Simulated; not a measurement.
Values are calculated unless marked as measured or tabulated.
Sc I, 21 electrons, occupied as [Ar] 3d1 4s1 5s1 (not the ground configuration).

Code: a radial shooting solver on a logarithmic mesh with Libxc functionals. Model: non-relativistic Kohn-Sham, SOGGA, spin-polarised, spherical densities, point nucleus; open shells are filled with parallel spins first.

Energy parts (eV):
part                      energy
total                 -20658.970
kinetic                20639.695
electron-nucleus      -48872.650
Hartree                 8595.095
exchange-correlation   -1021.110

Orbitals (lengths in bohr, moments of r in powers of bohr; r(90%) holds 90 % of the orbital's charge):
orbital  occ.  eigenvalue (eV)     <r^2>  r(90%)      <r^4>      <r>
1s up       1        -4368.555  0.007283   0.131  0.0001359  0.07366
1s down     1        -4368.524  0.007283   0.131  0.0001359  0.07366
2s up       1        -472.4222    0.1420   0.539    0.03560   0.3465
2s down     1        -472.1470    0.1419   0.538    0.03552   0.3463
2p up       3        -390.9001    0.1178   0.508    0.02871   0.3089
2p down     3        -390.6822    0.1177   0.508    0.02863   0.3087
3s up       1         -58.1924     1.355    1.62      2.986    1.083
3s down     1         -57.2503     1.348    1.62      2.948    1.081
3p up       3         -37.4660     1.620    1.81      4.630    1.172
3p down     3         -36.4792     1.604    1.80      4.513    1.167
3d up       1          -7.1658     3.838    2.99      37.73    1.710
3d down     0          -5.9022     3.504    2.84      30.74    1.642
4s up       1          -6.9247     13.04    4.99      272.0    3.381
5s up       1          -1.4517     93.12    12.9      12110    9.177

The highest occupied level is 5s up at -1.452 eV. The configuration is held as typed, so some empty levels lie below it. Summed over all electrons, <r^2> = 123.4 bohr^2, which gives a Langevin (diamagnetic) susceptibility term of -97.7 x 10^-6 cm^3/mol. The density falls to 0.001 e/bohr^3 at r = 4.26 bohr. The electron density at the nucleus is 6174 e/bohr^3. Spin moment in Bohr magnetons: 3. Virial ratio -V/T = 2.00093. The spin density at the nucleus is 3.302 e/bohr^3 (1s 0.035, 2s -0.188, 3s -0.062, 4s 3.133, 5s 0.383), a Fermi contact field of 173 T.

Cost: the calculation behind this needed 0.18 s (wall time) on one thread (processor not recorded).
